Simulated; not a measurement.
One reagent, a row of partners

Four-centre ligand exchange: H₂O meets different compounds of Al. Each row is one chosen step, not always the lowest open to these reactants.

Gas-phase electronic energies, without zero-point energy, by CCSD(T) at an estimated basis limit (MP2 extrapolated from triple and quadruple zeta, plus CCSD(T) − MP2 in triple zeta); the program, def2-TZVPP and QZVPP, frozen cores, on PBE0-D4/def2-TZVP structures. Extrapolation: Hartree–Fock as exp(−7.88 √X), correlation as X^−2.97. All energies, in kJ/mol, count from the separated reactants, without counterpoise correction; the start and end structures are the complexes reached by relaxing down from the saddle, and deeper ones may exist. Brackets give SMILES, or, where every atom is bracketed, only which atoms are joined. Steps whose reference was doubtful or whose search ended elsewhere are left out.

| reactants | products | broken | formed | start structure | saddle | end structure | saddle by PBE0-D4/TZ |
| --- | --- | --- | --- | --- | --- | --- | --- |
| CH₄AlCl ([CH3][AlH][Cl]) + H₂O | CH₄AlClO ([CH3][Al]([OH])[Cl]) + H₂ | Al–H, H–O | Al–O, H–H | -93.6 | -18.9 | -130.3 | -34.3 |
| AlH₃ + H₂O | AlH₃O ([OH][AlH2]) + H₂ | Al–H, H–O | Al–O, H–H | -85.8 | -17.7 | -129.5 | -33.5 |
| CH₅AlO ([CH3][AlH][OH]) + H₂O | CH₅AlO₂ ([CH3][Al]([OH])[OH]) + H₂ | Al–H, H–O | Al–O, H–H | -83.5 | ? | -127.7 | -29.7 |
| AlHF₂ ([F][AlH][F]) + H₂O | AlHOF₂ ([OH][Al]([F])[F]) + H₂ | Al–H, H–O | Al–O, H–H | -106.0 | -17.2 | -122.4 | -31.8 |
| AlHCl₂ ([Cl][AlH][Cl]) + H₂O | AlHCl₂O ([OH][Al]([Cl])[Cl]) + H₂ | Al–H, H–O | Al–O, H–H | -103.4 | -15.5 | -120.8 | -30.0 |
| CH₆AlN ([CH3][AlH][NH2]) + H₂O | CH₆AlNO ([CH3][Al]([NH2])[OH]) + H₂ | Al–H, H–O | Al–O, H–H | -59.9 | 0.6 | -120.0 | -14.5 |

Q: Fit a straight line of the saddle against the PBE0-D4 saddle to the 5 complete rows, and use it to predict the missing value.

A: Means: x̄ = -28.8, ȳ = -13.7. Σ(x − x̄)(y − ȳ) = 264.5 and Σ(x − x̄)² = 267.3, so the slope is 0.990 (correlation 1.00). For x = -29.7: y = -13.7 + 0.990 × (-29.7 − (-28.8)) = -14.6 kJ/mol. The calculation gives -14.4 kJ/mol, so the line misses by 0.2 kJ/mol.

Above its own start structure that saddle lies 69.1 kJ/mol.

Q: How do the PBE0-D4 saddles lie against the coupled-cluster estimate?

A: All lower, by 14.6 to 15.8 kJ/mol.

This is the kind of ligand exchange by which a precursor binds to a hydroxyl group, or is hydrolysed, in atomic layer deposition of oxides.

T1 diagnostic: at most 0.013.

For scale, one of the runs: CCSD(T)/def2-TZVPP, 247 basis functions, launched by `dft run in.yaml --threads 4 --pin off --events-out ev --progress --plain --max-ram 9574MiB`. The run took 2.7 min on 4 CPU threads of an Arm Neoverse N1 (shared host), with 5.1 GiB of host memory at its peak.
